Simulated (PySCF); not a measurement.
Someone meant to run CAMB3LYP/def2-SVP in PySCF on BiCl2, charge +1, singlet, geometry from GFN2-xTB (such geometries of metal compounds can be far from the true shape) (core potentials on Bi).

Here is a job for PySCF.
```python
from pyscf import gto, scf, dft

mol = gto.M(
    atom='''
Bi    0.302412    0.069577    0.364087
Cl    0.549432    0.174430   -2.024137
Cl   -2.025913   -0.514130    0.246533
''',
    basis='def2-svp',
    ecp={'Bi': 'def2-svp'},
    charge=1,
    spin=0,
    verbose=4,
)

mf = dft.RKS(mol)
mf.xc = 'camb3lyp'
mf.omega = 0
mf.kernel()
```

It wrote (shortened):

```
PySCF version 2.14.0

[INPUT] verbose = 4
[INPUT] num. atoms = 3
[INPUT] num. electrons = 56
[INPUT] charge = 1
[INPUT] spin (= nelec alpha-beta = 2S) = 0
[INPUT] symmetry False subgroup None
[INPUT] Mole.unit = angstrom
[INPUT] Symbol           X                Y                Z      unit          X                Y                Z       unit  Magmom
[INPUT]  1 Bi     0.302412000000   0.069577000000   0.364087000000 AA    0.571475856782   0.131481474569   0.688024715515 Bohr   0.0
[INPUT]  2 Cl     0.549432000000   0.174430000000  -2.024137000000 AA    1.038276004072   0.329624927908  -3.825064568599 Bohr   0.0
[INPUT]  3 Cl    -2.025913000000  -0.514130000000   0.246533000000 AA   -3.828420722196  -0.971564892423   0.465879850667 Bohr   0.0

nuclear repulsion = 215.862847566258
number of shells = 26
number of NR pGTOs = 133
number of NR cGTOs = 62
basis = def2-svp
ecp = {'Bi': 'def2-svp'}

******** <class 'pyscf.dft.rks.RKS'> ********
method = RKS
initial guess = minao
damping factor = 0
level_shift factor = 0
DIIS = <class 'pyscf.scf.diis.CDIIS'>
diis_start_cycle = 1
diis_space = 8
diis_damp = 0
SCF conv_tol = 1e-09
SCF conv_tol_grad = None
SCF max_cycles = 50
direct_scf = True
direct_scf_tol = 1e-13
XC library pyscf.dft.libxc version 7.1.2
    S. Lehtola, C. Steigemann, M. J. T. Oliveira, and M. A. L. Marques,  SoftwareX 7, 1–5 (2018)
XC functionals = camb3lyp
    T. Yanai, D. P. Tew, and N. C. Handy,  Chem. Phys. Lett. 393, 51 (2004)
radial grids:
    Treutler-Ahlrichs [JCP 102, 346 (1995); DOI:10.1063/1.469408] (M4) radial grids

becke partition: Becke, JCP 88, 2547 (1988); DOI:10.1063/1.454033
pruning grids: <function nwchem_prune>
grids dens level: 3
symmetrized grids: False
atomic radii adjust function: <function treutler_atomic_radii_adjust>
small_rho_cutoff = 0
Set gradient conv threshold to 3.16228e-05
Initial guess from minao.
tot grids = 61208
init E= -1135.43441445502
  HOMO = -0.929170990222787  LUMO = -0.862063056084558  gap/eV = 1.82610
cycle= 1 E= -1162.32882342249  delta_E= -26.9  |g|= 1.37  |ddm|=   13
  HOMO = -0.624107370158619  LUMO = -0.254927534212285  gap/eV = 10.04590
cycle= 2 E= -1162.63205719462  delta_E= -0.303  |g|= 0.856  |ddm|= 3.82
  HOMO = -0.661025826500465  LUMO = -0.410327613536005  gap/eV = 6.82185
cycle= 3 E= -1162.85061992636  delta_E= -0.219  |g|= 0.114  |ddm|= 1.46
  HOMO = -0.699290732575622  LUMO = -0.409076066016411  gap/eV = 7.89714
cycle= 4 E= -1162.85525753625  delta_E= -0.00464  |g|= 0.0348  |ddm|= 0.203
  HOMO = -0.692157413992064  LUMO = -0.408975271518713  gap/eV = 7.70578
cycle= 5 E= -1162.85583685866  delta_E= -0.000579  |g|= 0.00673  |ddm|= 0.0691
  HOMO = -0.692733679298774  LUMO = -0.408450477645239  gap/eV = 7.73574
cycle= 6 E= -1162.8559141434  delta_E= -7.73e-05  |g|= 0.00264  |ddm|= 0.0269
  HOMO = -0.692192550252867  LUMO = -0.408177388526191  gap/eV = 7.72845
cycle= 7 E= -1162.85592544124  delta_E= -1.13e-05  |g|= 0.000816  |ddm|= 0.011
  HOMO = -0.692210028822999  LUMO = -0.408168421242202  gap/eV = 7.72917
cycle= 8 E= -1162.85592659262  delta_E= -1.15e-06  |g|= 0.000108  |ddm|= 0.00453
  HOMO = -0.692229175624918  LUMO = -0.408146575591104  gap/eV = 7.73028
cycle= 9 E= -1162.8559265985  delta_E= -5.89e-09  |g|= 1.43e-05  |ddm|= 0.000264
  HOMO = -0.692229834773604  LUMO = -0.408144765509327  gap/eV = 7.73035
cycle= 10 E= -1162.85592659863  delta_E= -1.33e-10  |g|= 3.7e-06  |ddm|= 3.09e-05
  HOMO = -0.692230073114673  LUMO = -0.408145257288332  gap/eV = 7.73034
Extra cycle  E= -1162.85592659865  delta_E= -1.18e-11  |g|= 1.56e-06  |ddm|= 9.52e-06
converged SCF energy = -1162.85592659865
```

**Question.** What went wrong, and how is it mended?

**Answer.** mf.omega = 0 was set on a range-separated functional. The run ends without an error, but with the wrong result: -1162.85593 Eh against -1134.49836 Eh for the correct input (-28.36 Eh). Mend: drop the line.
```diff
 mf.xc = 'camb3lyp'
-mf.omega = 0
 mf.kernel()
```
